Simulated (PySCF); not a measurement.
A series of related molecules.

All values: PBE0/pcSseg-1 (PySCF) at GFN2-xTB geometries, gas phase, one conformer each.

(1) Rank by dipole moment, highest first.
A. `C[C@@H]1[SiH2]CC2=C1C=CC2`
B. `[CH2:1]=[CH:2][CH2:3][C:4]1=[CH:5][C@H:6]([CH3:7])[SiH2:8][CH2:9][O:10]1` with C1–C2–C3–C4 119°, C2–C3–C4–C5 -109°, C4–C5–C6–C7 140°, C5–C6–Si8–C9 -36°, C6–Si8–C9–O10 54°, Si8–C9–O10–C4 -48°
C. `[CH2:1]=[CH:2][CH2:3][C:4]1=[CH:5][C@@H:6]([CH:7]=[O:8])[SiH2:9][CH2:10]1` with C1–C2–C3–C4 116°, C2–C3–C4–C5 106°, C5–C6–C7–O8 -153°
D. `[CH2:1]=[CH:2][CH2:3][C:4]1=[CH:5][C@@H:6]([CH3:7])[SiH2:8][SiH2:9]1` with C1–C2–C3–C4 -117°, C2–C3–C4–C5 -104°
E. `[CH2:1]=[CH:2][CH2:3][C:4]1=[CH:5][C@H:6]([CH3:7])[SiH2:8][O:9][CH2:10]1` with C1–C2–C3–C4 122°, C2–C3–C4–C5 100°, C4–C5–C6–C7 159°, C5–C6–Si8–O9 -40°, C6–Si8–O9–C10 29°, Si8–O9–C10–C4 -1°
F. `[CH2:1]=[CH:2][CH2:3][C:4]1=[CH:5][C@@H:6]([CH3:7])[SiH2:8][CH2:9]1` with C1–C2–C3–C4 -118°, C2–C3–C4–C5 -110°

(2) Rank by HOMO–LUMO gap, highest first.
A. `C=CC[C@@H]1C[SiH2][C@@H](C)C1`
B. `C[C@@H]1[SiH2]CC2=C1C=CC2`
C. `C=CCC1=C[C@@H](C=O)[SiH2]C1`
D. `C=CCC1=C[C@H](C)[SiH2]CO1`
E. `C=CCC1=C[C@@H](C)[SiH2]C1`
F. `C=CCC1=C[C@@H](C)[SiH2][SiH2]1`

(3) Rank by the highest IAO charge on any atom, highest value first.
A. `[SiH2]1[C@@H](C=C(C1)CC=C)C=O`
B. `C(=C)C[C@H]1C[C@@H]([SiH2]C1)C`
C. `C=CCC1=C[Si@@H](C)[SiH2]C1`
D. `C=CCC1=C[C@H](C)[SiH2]OC1`
E. `C=CCC1=C[C@@H](C)[SiH2][SiH2]1`
F. `C=CCC1=C[C@@H](C)[SiH2]C1`

## Answers

(1) C (3.70 D), E (1.48 D), B (1.14 D), D (0.80 D), A (0.48 D), F (0.19 D).

(2) A (7.87 eV), E (7.00 eV), F (6.83 eV), D (6.50 eV), C (6.34 eV), B (5.61 eV).

(3) D (+1.010 e), A (+0.769 e), F (+0.743 e), B (+0.725 e), C (+0.615 e), E (+0.428 e).

All values together:

```json
{"SMILES": "C=CCC1=C[C@@H](C)[SiH2]C1", "change": "parent", "formula": "C8H14Si", "μ (D)": "0.19", "HOMO (eV)": "-6.88", "LUMO (eV)": "0.12", "lowest IAO charge (e)": "-0.550 (C)", "highest IAO charge (e)": "+0.743 (Si)", "lowest Hirshfeld charge (e)": "-0.167 (C)", "highest Hirshfeld charge (e)": "+0.347 (Si)"}
{"SMILES": "C[C@@H]1[SiH2]CC2=C1C=CC2", "change": "ring closed by a new C-C bond", "formula": "C8H12Si", "μ (D)": "0.48", "HOMO (eV)": "-5.95", "LUMO (eV)": "-0.35", "lowest IAO charge (e)": "-0.545 (C)", "highest IAO charge (e)": "+0.749 (Si)", "lowest Hirshfeld charge (e)": "-0.165 (C)", "highest Hirshfeld charge (e)": "+0.350 (Si)"}
{"SMILES": "C=CCC1=C[C@H](C)[SiH2]CO1", "change": "O inserted into a C-C bond", "formula": "C8H14OSi", "μ (D)": "1.14", "HOMO (eV)": "-6.19", "LUMO (eV)": "0.31", "lowest IAO charge (e)": "-0.408 (C)", "highest IAO charge (e)": "+0.733 (Si)", "lowest Hirshfeld charge (e)": "-0.119 (C)", "highest Hirshfeld charge (e)": "+0.335 (Si)"}
{"SMILES": "C=CCC1=CC[SiH2]C1", "change": "terminal C group replaced by H", "formula": "C7H12Si", "μ (D)": "0.19", "HOMO (eV)": "-6.86", "LUMO (eV)": "0.15", "lowest IAO charge (e)": "-0.551 (C)", "highest IAO charge (e)": "+0.753 (Si)", "lowest Hirshfeld charge (e)": "-0.166 (C)", "highest Hirshfeld charge (e)": "+0.351 (Si)"}
{"SMILES": "C=CCC1=C[C@@H](C)[SiH2][SiH2]1", "change": "C replaced by Si", "formula": "C7H14Si2", "μ (D)": "0.80", "HOMO (eV)": "-7.21", "LUMO (eV)": "-0.38", "lowest IAO charge (e)": "-0.406 (C)", "highest IAO charge (e)": "+0.428 (Si)", "lowest Hirshfeld charge (e)": "-0.119 (C)", "highest Hirshfeld charge (e)": "+0.240 (Si)"}
{"SMILES": "C=CCC1=C[Si@@H](C)[SiH2]C1", "change": "C replaced by Si", "formula": "C7H14Si2", "μ (D)": "0.66", "HOMO (eV)": "-7.24", "LUMO (eV)": "-0.36", "lowest IAO charge (e)": "-0.705 (C)", "highest IAO charge (e)": "+0.615 (Si)", "lowest Hirshfeld charge (e)": "-0.214 (C)", "highest Hirshfeld charge (e)": "+0.271 (Si)"}
{"SMILES": "C=CCC1=C[C@H](C)[SiH2]OC1", "change": "O inserted into a Si-C bond", "formula": "C8H14OSi", "μ (D)": "1.48", "HOMO (eV)": "-6.90", "LUMO (eV)": "-0.12", "lowest IAO charge (e)": "-0.648 (O)", "highest IAO charge (e)": "+1.010 (Si)", "lowest Hirshfeld charge (e)": "-0.232 (O)", "highest Hirshfeld charge (e)": "+0.393 (Si)"}
{"SMILES": "C=CCC1=C[C@@H](C=O)[SiH2]C1", "change": "CH2 replaced by C=O", "formula": "C8H12OSi", "μ (D)": "3.70", "HOMO (eV)": "-7.03", "LUMO (eV)": "-0.69", "lowest IAO charge (e)": "-0.553 (C)", "highest IAO charge (e)": "+0.769 (Si)", "lowest Hirshfeld charge (e)": "-0.246 (O)", "highest Hirshfeld charge (e)": "+0.370 (Si)"}
{"SMILES": "C=CCC1=C[C@@H](C)CC1", "change": "Si replaced by C", "formula": "C9H14", "μ (D)": "0.14", "HOMO (eV)": "-6.72", "LUMO (eV)": "0.16", "lowest IAO charge (e)": "-0.417 (C)", "highest IAO charge (e)": "+0.150 (H)", "lowest Hirshfeld charge (e)": "-0.121 (C)", "highest Hirshfeld charge (e)": "+0.046 (H)"}
{"SMILES": "C=CC[C@@H]1C[SiH2][C@@H](C)C1", "change": "H2 added to a C-C multiple bond", "formula": "C8H16Si", "μ (D)": "0.46", "HOMO (eV)": "-7.36", "LUMO (eV)": "0.51", "lowest IAO charge (e)": "-0.542 (C)", "highest IAO charge (e)": "+0.725 (Si)", "lowest Hirshfeld charge (e)": "-0.165 (C)", "highest Hirshfeld charge (e)": "+0.337 (Si)"}
```

Conformers: `[CH2:1]=[CH:2][CH2:3][C:4]1=[CH:5][C@@H:6]([CH3:7])[SiH2:8][CH2:9]1` with C1–C2–C3–C4 -118°, C2–C3–C4–C5 -110°; `[CH2:1]=[CH:2][CH2:3][C:4]1=[CH:5][C@H:6]([CH3:7])[SiH2:8][CH2:9][O:10]1` with C1–C2–C3–C4 119°, C2–C3–C4–C5 -109°, C4–C5–C6–C7 140°, C5–C6–Si8–C9 -36°, C6–Si8–C9–O10 54°, Si8–C9–O10–C4 -48°; `[CH2:1]=[CH:2][CH2:3][C:4]1=[CH:5][CH2:6][SiH2:7][CH2:8]1` with C1–C2–C3–C4 -119°, C2–C3–C4–C5 -109°; `[CH2:1]=[CH:2][CH2:3][C:4]1=[CH:5][C@@H:6]([CH3:7])[SiH2:8][SiH2:9]1` with C1–C2–C3–C4 -117°, C2–C3–C4–C5 -104°; `[CH2:1]=[CH:2][CH2:3][C:4]1=[CH:5][Si@@H:6]([CH3:7])[SiH2:8][CH2:9]1` with C1–C2–C3–C4 -114°, C2–C3–C4–C5 -104°; `[CH2:1]=[CH:2][CH2:3][C:4]1=[CH:5][C@H:6]([CH3:7])[SiH2:8][O:9][CH2:10]1` with C1–C2–C3–C4 122°, C2–C3–C4–C5 100°, C4–C5–C6–C7 159°, C5–C6–Si8–O9 -40°, C6–Si8–O9–C10 29°, Si8–O9–C10–C4 -1°; `[CH2:1]=[CH:2][CH2:3][C:4]1=[CH:5][C@@H:6]([CH:7]=[O:8])[SiH2:9][CH2:10]1` with C1–C2–C3–C4 116°, C2–C3–C4–C5 106°, C5–C6–C7–O8 -153°; `[CH2:1]=[CH:2][CH2:3][C:4]1=[CH:5][C@@H:6]([CH3:7])[CH2:8][CH2:9]1` with C1–C2–C3–C4 119°, C2–C3–C4–C5 110°, C4–C5–C6–C7 -134°, C5–C6–C8–C9 19°, C6–C8–C9–C4 -19°, C3–C4–C9–C8 -170°; `[CH2:1]=[CH:2][CH2:3][C@@H:4]1[CH2:5][SiH2:6][C@@H:7]([CH3:8])[CH2:9]1` with C1–C2–C3–C4 120°, C2–C3–C4–C5 -63°, C3–C4–C5–Si6 -161°, C4–C5–Si6–C7 14°, C5–Si6–C7–C8 -109°, Si6–C7–C9–C4 -36°.

Task: Give the shifts from the parent, `C=CCC1=C[C@@H](C)[SiH2]C1`.

Result: 
| SMILES | change in μ (D) | change in HOMO (eV) | change in LUMO (eV) |
| --- | --- | --- | --- |
| C[C@@H]1[SiH2]CC2=C1C=CC2 | +0.29 | +0.93 | -0.47 |
| C=CCC1=C[C@H](C)[SiH2]CO1 | +0.95 | +0.69 | +0.19 |
| C=CCC1=CC[SiH2]C1 | 0.00 | +0.02 | +0.03 |
| C=CCC1=C[C@@H](C)[SiH2][SiH2]1 | +0.61 | -0.33 | -0.50 |
| C=CCC1=C[Si@@H](C)[SiH2]C1 | +0.47 | -0.36 | -0.48 |
| C=CCC1=C[C@H](C)[SiH2]OC1 | +1.29 | -0.02 | -0.24 |
| C=CCC1=C[C@@H](C=O)[SiH2]C1 | +3.51 | -0.15 | -0.81 |
| C=CCC1=C[C@@H](C)CC1 | -0.05 | +0.16 | +0.04 |
| C=CC[C@@H]1C[SiH2][C@@H](C)C1 | +0.27 | -0.48 | +0.39 |

Cost: 10 timed runs behind this (PBE0/pcSseg-1 NMR shielding; inputs of 20 to 25 atoms) needed 43 s to 2.3 min of wall time each (median 78 s), on one thread of various Arm Neoverse and Intel Xeon processors. The hosts were shared with other jobs, which can slow a run.
